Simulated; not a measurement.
Caution: the restricted solution is unstable towards spin-unrestricted or complex orbitals, so a lower solution exists and this singlet may not be the ground state.

B3LYP has the VWN-RPA correlation part, as in Gaussian. 

# C36 fullerene with 12 fused pentagon pairs (ring spiral 1 2 4 7 9 10 12 13 14 16 18 20) (charge 0, multiplicity 1)

Level of theory: B3LYP-D3(BJ)/def2-SVP // GFN2-xTB.

```json
{
  "HOMO": "-5.29 eV",
  "dipole_moment": "0.00 D",
  "LUMO": "-4.00 eV",
  "HOMO–LUMO gap": "1.29 eV",
  "vertical ionisation energy (Delta-SCF)": "6.71 eV",
  "fall_of_the_energy_when_the_singlet_is_solved_spin_unrestricted": "0.022 eV",
  "<S²> of the broken-symmetry singlet": "0.490",
  "total_energy": "-1370.4539 Ha",
  "cost": "roughly 2.5 core-hours"
}
```

```xyz
36

C     -0.7538    -2.4747     1.1155
C     -1.9427    -1.7088     1.1148
C     -2.5181    -1.2936    -0.0783
C     -2.8277     0.1369     0.0771
C     -2.4748     0.7530    -1.1158
C     -1.7089     1.9419    -1.1160
C     -1.2936     2.5182     0.0766
C      0.1369     2.8276    -0.0791
C      0.7531     2.4756     1.1140
C      1.9420     1.7097     1.1147
C      2.5182     1.2935    -0.0778
C      2.8276    -0.1369     0.0790
C      2.4755    -0.7539    -1.1136
C      1.7096    -1.9428    -1.1134
C      1.2935    -2.5181     0.0794
C     -0.1369    -2.8277    -0.0770
C     -0.6006    -2.2550    -1.3206
C      0.5408    -1.7321    -1.9829
C      0.6001    -0.3871    -2.4576
C      1.8003     0.2230    -1.9833
C      1.8048     1.4787    -1.3214
C      0.6014     2.2540    -1.3220
C     -0.5396     1.7305    -1.9847
C     -0.5986     0.3852    -2.4583
C     -1.7991    -0.2246    -1.9843
C     -1.8040    -1.4798    -1.3213
C      1.4788    -1.8039     1.3225
C      0.2232    -1.7989     1.9846
C     -0.3869    -0.5984     2.4581
C     -1.7319    -0.5394     1.9835
C     -2.2549     0.6016     1.3204
C     -1.4797     1.8049     1.3201
C     -0.2244     1.8005     1.9830
C      0.3854     0.6004     2.4578
C      1.7307     0.5410     1.9841
C      2.2541    -0.6005     1.3223
```
